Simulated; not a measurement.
Reactions of AlBH₄SSi (`[BH2][Al]1[SiH2][S]1`).

Program: an electronic-structure code. Geometries: PBE0-D4/def2-TZVP. ΔE: electronic, gas phase. CCSD(T)/CBS is the MP2 limit (def2-TZVPP, def2-QZVPP) plus CCSD(T) − MP2 in def2-TZVPP, frozen cores. This one scheme is used for every species, atoms too. DFT in def2-TZVPP. Open shells (•) are unrestricted, without spin–orbit coupling. Spin–orbit coupling would lower the free atoms: a little for Al, B, S, Si. Bonds to Br, Ge are less sure, by a few kJ/mol each and by 10 to 20 or more in all where they break to atoms, as the def2 sets lack core-valence functions. Scalar relativity is left out up to krypton. One conformer a species, not always the lowest.

| reaction | HF/CBS(def2) (kJ/mol) | PBE-D4 (kJ/mol) |
| --- | --- | --- |
| `[BH2][Al]1[SiH2][S]1` + `[NH2][AlH][OH]` → `B[O][AlH][NH2]` + `[AlH]1[SiH2][S]1` | -176 | -146 |
| `[BH2][Al]1[SiH2][S]1` + H₂ → `[AlH]1[SiH2][S]1` + BH₃ | -57 | -11 |
| `[BH2][Al]1[SiH2][S]1` + `CCO` → `BOCC` + `[AlH]1[SiH2][S]1` | -173 | -157 |
| `[BH2][Al]1[SiH2][S]1` + `O[CH2][GeH3]` → `BO[CH2][GeH3]` + `[AlH]1[SiH2][S]1` | -169 | -158 |
| `[BH2][Al]1[SiH2][S]1` + H–F → `[F][Al]1[SiH2][S]1` + BH₃ | -201 | -153 |
| `[BH2][Al]1[SiH2][S]1` + `N[SiH]1CN1` → `BN[SiH]1CN1` + `[AlH]1[SiH2][S]1` | -153 | -146 |
| `[BH2][Al]1[SiH2][S]1` + `C1N[SiH2]1` → `BN1C[SiH2]1` + `[AlH]1[SiH2][S]1` | -164 | -152 |
| `[BH2][Al]1[SiH2][S]1` + HBr → `[Br][Al]1[SiH2][S]1` + BH₃ | -182 | -144 |
| `[BH2][Al]1[SiH2][S]1` + NH₃ → `[NH2][Al]1[SiH2][S]1` + BH₃ | -107 | -71 |
| `[BH2][Al]1[SiH2][S]1` → Al• + B• + 4 H• + S• + Si• | 1766 | 2375 |

Q: Give the CCSD(T)/CBS values in the same order. (Estimate.)

A: the program gave: -157, -28, -167, -166, -176, -152, -158, -166, -92, 2349 kJ/mol.

Largest T1 diagnostic: 0.018, for Al•.

Wall-clock times of runs on species here (2 to 12 atoms): PBE-D4/def2-TZVPP single point (20 runs), 0.1 to 3.1 s each; PBE0-D4/def2-TZVP vibrational analysis (18 runs), 0.15 s to 2.2 min each. They ran on 2 to 4 threads of various AMD EPYC, Arm Neoverse and Intel Xeon processors (where recorded). Some hosts were shared, so the times are rough. The program was a development build.
